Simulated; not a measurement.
`N=C(N)[SeH]` and `N=[C](N)[InH2]` differ in one atom or group.

PBE0-D4/def2-TZVP geometries, multiplicity 1. Each molecule was computed in one conformer, which needn't be the lowest.

Elements past krypton have def2 core potentials. Scalar relativity is left out up to krypton. Spin–orbit coupling is left out; it splits and shifts lone-pair levels of the heavy atoms by tenths of an eV.

```json
{"property": "LUMO energy (B3LYP/def2-TZVPP) / eV", "`N=C(N)[SeH]`": "-0.70"}
{"property": "HOMO–LUMO gap (B3LYP/def2-TZVPP) / eV", "`N=C(N)[SeH]`": "6.07"}
{"property": "LUMO energy (PBE/def2-TZVPP) / eV", "`N=C(N)[SeH]`": "-1.30"}
{"property": "size of the dipole moment (PBE/def2-TZVPP) / D", "`N=C(N)[SeH]`": "1.42"}
{"property": "HOMO energy (PBE0/def2-TZVPP) / eV", "`N=C(N)[SeH]`": "-7.00"}
{"property": "size of the dipole moment (ωB97M-V/def2-TZVPP) / D", "`N=C(N)[SeH]`": "1.55"}
```

Question: What does the change do to each property? (Best estimate.)

Answer: Computed: 
```csv
property,`N=[C](N)[InH2]`,shift
LUMO energy (B3LYP/def2-TZVPP) / eV,-2.32,-1.62
HOMO–LUMO gap (B3LYP/def2-TZVPP) / eV,4.02,-2.05
LUMO energy (PBE/def2-TZVPP) / eV,-2.75,-1.45
size of the dipole moment (PBE/def2-TZVPP) / D,2.11,0.69
HOMO energy (PBE0/def2-TZVPP) / eV,-6.52,0.48
size of the dipole moment (ωB97M-V/def2-TZVPP) / D,2.48,0.93
```

With PBE0 the HOMO rises by 0.48 eV and the LUMO falls by 1.60 eV, so the gap narrows by about 2.08 eV. PBE moves the HOMO by 0.51 eV and ωB97M-V by 0.46 eV. The zero-point energy changes by 6.8 kJ/mol with +3 modes. Dipoles are sizes alone; their direction can turn.

B3LYP here is the variant with VWN-RPA as its local correlation; programs differ in this.

Positive LUMOs are unbound, so they and the gaps depend on the basis.

Wall times of runs on species here (8 to 9 atoms): PBE0-D4/def2-TZVPP single point (2 runs), 4 s each; B97M-V/def2-TZVPP single point (2 runs), 13 s each; wB97M-V/def2-TZVPP single point (2 runs), 14 to 17 s each; PBE0-D4/def2-TZVP relaxation (2 runs), 56 to 97 s each; PBE0-D4/def2-TZVP vibrational analysis (2 runs), 2.5 to 3 min each. They ran on 2 threads of Arm Neoverse V1. The hosts were shared, so the times are rough. The program was a development build.
